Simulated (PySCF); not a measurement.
HIn, quintet, geometry from GFN2-xTB of the parent state (such geometries of metal compounds can be far from the true shape) (a higher spin typed on purpose: for a closed-shell molecule this is an excited state) (core potentials on In).

Input for PySCF:
```python
from pyscf import gto, scf

mol = gto.Mole()
mol.atom = '''
    In   -0.00000000   -0.00000000   -0.03940380
    H     0.00000000    0.00000000    1.93078643
'''
mol.basis = 'def2-svp'
mol.ecp = {'In': 'def2-svp'}
mol.spin = 4
mol.verbose = 4
mol.build()

mf = scf.ROHF(mol)
mf.kernel()
```

Task: Estimate the dipole moment that HF/def2-SVP run with PySCF returns for this input.

Result: 1.44 D

Task: Estimate the number of basis functions that HF/def2-SVP returns for this input.

Result: 31

Task: What total energy does HF/def2-SVP give?

Result: -189.577684 Ha

Task: Estimate the nuclear repulsion energy that HF/def2-SVP returns for this input.

Result: 5.6404 Eh

These values belong to the state on which the SCF converged, which isn't shown to be the lowest.
